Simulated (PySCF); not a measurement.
# Where the electron goes

Species: RuCp(CO)2(CN), C8H5NO2Ru (singlet state).
Structure used (PBE0-D3(BJ)/def2-SVP), in Å, numbered top down from 1:
```xyz
17
C8H5NO2Ru angstrom
Ru     0.1027    0.0382   -0.6061
C      0.6003   -0.8918    1.3761
C     -0.8162   -0.8575    1.2504
C     -1.2300    0.4978    1.1465
C     -0.0542    1.3202    1.2317
C      1.0689    0.4667    1.3741
H      1.2110   -1.7859    1.4855
H     -1.4683   -1.7271    1.1821
H     -2.2559    0.8477    1.0482
H     -0.0319    2.4087    1.2073
H      2.1054    0.7858    1.4753
C      1.6528   -0.2770   -1.5987
O      2.6166   -0.4717   -2.1797
C     -0.5035    1.2723   -1.8708
O     -0.8835    2.0456   -2.6206
C     -0.7962   -1.4025   -1.6466
N     -1.3464   -2.2699   -2.1944
```

Computed with TDDFT PBE0/def2-SVPD, vertical, gas phase, core orbitals frozen in the response, def2 core potentials past Kr (PySCF 2.14.0, density-fitted response routines). Spin–orbit coupling is left out.

Kohn–Sham orbitals with the atoms that hold most of them (Löwdin shares over 4%, at most four atoms; ? is withheld):

```json
{"orbital": "LUMO+2", "ε (eV)": "-0.64", "atoms": "C12 18%, Ru1 16%, C14 16%, O13 14%"}
{"orbital": "LUMO+1", "ε (eV)": "-1.18", "atoms": "Ru1 44%, C3 10%, C14 6%, C5 6%"}
{"orbital": "LUMO", "ε (eV)": "-1.46", "atoms": "?"}
{"orbital": "HOMO", "ε (eV)": "-7.40", "atoms": "?"}
{"orbital": "HOMO-1", "ε (eV)": "-7.65", "atoms": "Ru1 41%, N17 20%, C16 12%, C14 4%"}
{"orbital": "HOMO-2", "ε (eV)": "-8.11", "atoms": "N17 21%, Ru1 20%, C16 16%, C3 8%"}
{"orbital": "HOMO-3", "ε (eV)": "-9.03", "atoms": "N17 47%, Ru1 26%, C16 12%"}
```

Q: Which atoms hold the LUMO, and with what shares?

A: Ru1 (bonded to 8 C) 29%; C14 (bonded to O and Ru) 14%; C12 (bonded to O and Ru) 14%; O15 (bonded to C) 9%. By element: ruthenium 29%, carbon 28% or more, oxygen 9% or more.

Q: Which atoms hold the HOMO, and with what shares?

A: Ru1 (bonded to 8 C) 35%; N17 (bonded to C) 25%; C16 (bonded to N and Ru) 16%; C2 (bonded to 2 C, Ru and H) 5%. By element: ruthenium 35%, nitrogen 25%, carbon 22% or more.

Q: How does S1 compare with the orbital gap of 5.94 eV?

A: S1 is at 4.40 eV (f = 0.0004), 1.54 eV below the gap, made of HOMO→LUMO+1 (60%), HOMO-1→LUMO (26%). Its leading pair isn't HOMO and LUMO; the energies of that pair differ by 6.21 eV. Without the coupling terms of the response equations the lowest excitation would equal the gap.

Q: One configuration dominates each of S2, S4 and S5. Which, and how do the shares of the two leading atoms of either orbital change from the occupied to the empty one?

A: 
- S2 (4.42 eV, f 0.0092), HOMO→LUMO (85%): Ru1 35% → 29%, N17 25% → at most 9%, C14 at most 6% → 14%; the Löwdin share of ruthenium is 35% in HOMO and 29% in LUMO
- S4 (4.70 eV, f 0.0097), HOMO-1→LUMO+1 (81%): Ru1 41% → 44%, N17 20% → at most 7%, C3 at most 5% → 10%; the Löwdin share of ruthenium is 41% in HOMO-1 and 44% in LUMO+1
- S5 (5.12 eV, f 0.0007), HOMO-2→LUMO (75%): N17 21% → at most 9%, Ru1 20% → 29%, C14 at most 8% → 14%; the Löwdin share of ruthenium is 20% in HOMO-2 and 29% in LUMO

The run took 6.4 min wall (grids of density and orbitals included) on an Intel Xeon at 2.50 GHz with one thread, shared host with 64 logical CPUs at a one-minute load of 63, and the process peaked at 1.5 GiB of memory.
